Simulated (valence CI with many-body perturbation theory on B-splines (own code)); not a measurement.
**Es LI: calculated level list**

Level of theory: configuration interaction combined with many-body perturbation theory (CI+MBPT): three valence electrons over a frozen Dirac-Fock core [Kr] 4d10, a basis of 8 s, 8 p, 9 d, 9 f, 6 g, 3 h, 2 i functions for each j, with the one-electron correlation potential Σ1 (screened to all orders), the two-electron term Σ2, the three-electron term Σ3, Breit, model QED; selected single and double excitations, second order for the rest (own B-spline code, finite nucleus).

The last digits are not significant, and no measured levels were compared; by estimate large intervals hold to a few tenths of a per cent, small ones and those within an open d or f shell to about a per cent. Core correlation moves these levels by up to 7800 cm⁻¹, and in measured spectra 5 to 20 % of such shifts remained as error; rates that hang on mixing are uncertain with them. Only levels of the ground parity were solved; by the run's estimate the other parity begins above the list, which can be wrong where configurations are misplaced.

Levels 1 to 41 of 41, with energies above the lowest level, (4f5/2^3) J=9/2. "Leading %" is the weight of the configuration and term that name the level; weights of strongly mixed levels are sums over their largest components and can fall short. In the jj column 3d3/2^4 stands for four electrons in 3d with j = 3/2.

```
No.  Configuration  Term     J  E (cm⁻¹)  Leading %      g             Leading jj
  1            4f3   4I°   9/2         0         59  0.811         4f5/2^3 (98 %)
  2            4f3   2D°   3/2     65804         43  0.797         4f5/2^3 (98 %)
  3            4f3   4G°   5/2    108150         42  0.800         4f5/2^3 (96 %)
  4            4f3   4I°  11/2    164200         87  0.975   4f5/2^2 4f7/2 (99 %)
  5            4f3   2G°   9/2    198770         35  0.991   4f5/2^2 4f7/2 (97 %)
  6            4f3   2K°  13/2    221490         54  1.002   4f5/2^2 4f7/2 (94 %)
  7            4f3   4F°   5/2    223600         64  0.992   4f5/2^2 4f7/2 (99 %)
  8            4f3   4S°   3/2    226010         37  1.269   4f5/2^2 4f7/2 (99 %)
  9            4f3   2G°   7/2    227030         54  0.988   4f5/2^2 4f7/2 (99 %)
 10            4f3   2L°  15/2    252690         45  1.020   4f5/2^2 4f7/2 (95 %)
 11            4f3   4G°   7/2    256640         59  1.061   4f5/2^2 4f7/2 (97 %)
 12            4f3   4D°   1/2    276640         63  0.234   4f5/2^2 4f7/2 (99 %)
 13            4f3   4D°   5/2    277020         38  1.089   4f5/2^2 4f7/2 (98 %)
 14            4f3   4D°   3/2    277760         43  1.043   4f5/2^2 4f7/2 (96 %)
 15            4f3   2I°  11/2    279510         43  1.036   4f5/2^2 4f7/2 (97 %)
 16            4f3   2H°   9/2    301890         36  1.068   4f5/2^2 4f7/2 (88 %)
 17            4f3   4I°  13/2    356620         65  1.044   4f5/2 4f7/2^2 (95 %)
 18            4f3   2H°   9/2    390140         41  1.070   4f5/2 4f7/2^2 (98 %)
 19            4f3   4F°   7/2    392930         30  1.180   4f5/2 4f7/2^2 (55 %)
 20            4f3   4I°  15/2    398230         50  1.073   4f5/2 4f7/2^2 (88 %)
 21            4f3   2H°  11/2    400700         68  1.089   4f5/2 4f7/2^2 (95 %)
 22            4f3   2G°   7/2    406460         33  1.131   4f5/2 4f7/2^2 (66 %)
 23            4f3   4S°   3/2    411310         39  1.280   4f5/2 4f7/2^2 (98 %)
 24            4f3   2D°   5/2    431040         68  1.169   4f5/2 4f7/2^2 (98 %)
 25            4f3   4G°   9/2    434100         44  1.092   4f5/2 4f7/2^2 (94 %)
 26            4f3   2P°   1/2    448150         63  0.413   4f5/2 4f7/2^2 (99 %)
 27            4f3   2I°  11/2    448510         37  1.087   4f5/2 4f7/2^2 (97 %)
 28            4f3   2I°  13/2    454910         86  1.050   4f5/2 4f7/2^2 (99 %)
 29            4f3   2L°  17/2    462850        100  1.051  4f5/2 4f7/2^2 (100 %)
 30            4f3   2D°   3/2    467150         46  1.000   4f5/2 4f7/2^2 (98 %)
 31            4f3   2F°   5/2    479610         48  0.977   4f5/2 4f7/2^2 (98 %)
 32            4f3   2F°   7/2    503620         37  1.136   4f5/2 4f7/2^2 (78 %)
 33            4f3   2G°   9/2    519470         76  1.077   4f5/2 4f7/2^2 (88 %)
 34            4f3   2F°   7/2    540960         51  1.058   4f5/2 4f7/2^2 (92 %)
 35            4f3   2K°  15/2    563600         51  1.092         4f7/2^3 (93 %)
 36            4f3   2G°   9/2    593410         50  1.110         4f7/2^3 (92 %)
 37            4f3   2F°   5/2    607040         44  1.037   4f5/2 4f7/2^2 (68 %)
 38            4f3   2H°  11/2    615940         52  1.117         4f7/2^3 (96 %)
 39            4f3   2D°   3/2    618420         44  1.100         4f7/2^3 (99 %)
 40            4f3   2F°   5/2    708060         69  0.967         4f7/2^3 (67 %)
 41            4f3   2F°   7/2    733470         64  1.109         4f7/2^3 (90 %)
```

Where two levels of one J and parity lie close, their mixing, g and order are uncertain.

The ionisation energy to 4f2 3H_4 of the next ion comes out as 2719.9 eV (NIST: 2680 ± 140 eV (theoretical)). All 41 levels together are meant to be complete up to 762800 cm⁻¹.

Run time: the calculation behind this needed 1.7 min (wall time) on one thread of Arm Neoverse V1. The host was shared with other jobs, which can slow a run.
